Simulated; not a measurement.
Species: Sc₂Cl₆, charge 0, multiplicity 1. SMILES: [Cl][Sc]([Cl])[Cl].[Cl][Sc]([Cl])[Cl]
Structure (B3LYP-D3(BJ)/def2-TZVP minimum search):
```
Cl
Sc 1 2.4795
Cl 2 2.2693 1 112.13
Cl 2 2.2693 3 116.72 1 131.29
Sc 1 2.4795 2 91.78 3 -113.21
Cl 5 2.2693 1 112.13 2 -113.21
Cl 5 2.2693 6 116.72 1 131.29
Cl 5 2.4795 6 112.13 7 131.29
```

Wanted: vertical triplet-singlet gap (E(triplet) - E(singlet); each state is the SCF solution reached for its spin), in eV. Cores are frozen in the correlated levels unless marked. UHF or UKS for open shells. No spin-orbit coupling. Frozen are the shells of the preceding noble gas and the d and f shells that filled before the atom's block. No relativistic terms. CBS(X,Y): correlation extrapolated as X^-3; Hartree-Fock from the larger set. [CCSD(T)-MP2]/basis is that difference in the basis named.

```tsv
level	program	vertical triplet-singlet gap (eV)
PBE/def2-TZVPD	unnamed code	3.96
r2SCAN/def2-TZVPD	unnamed code	4.26
PBE0/def2-TZVPD	unnamed code	4.76
wB97M-V/def2-TZVPD	unnamed code	(withheld)
wB97X-V/def2-TZVPD	unnamed code	(withheld)
B2PLYP/def2-TZVPD	unnamed code	(withheld)
CCSD/def2-SVPD	unnamed code	5.63
RI-MP2/CBS(def2-TZVPPD,def2-QZVPPD)+[CCSD(T)-MP2]/def2-TZVPPD	unnamed code	(withheld)
```

Q: What belongs in the gaps?

A: 
- wB97M-V/def2-TZVPD, vertical triplet-singlet gap (eV): 5.37
- wB97X-V/def2-TZVPD, vertical triplet-singlet gap (eV): 5.42
- B2PLYP/def2-TZVPD, vertical triplet-singlet gap (eV): 5.31
- RI-MP2/CBS(def2-TZVPPD,def2-QZVPPD)+[CCSD(T)-MP2]/def2-TZVPPD, vertical triplet-singlet gap (eV): 5.99
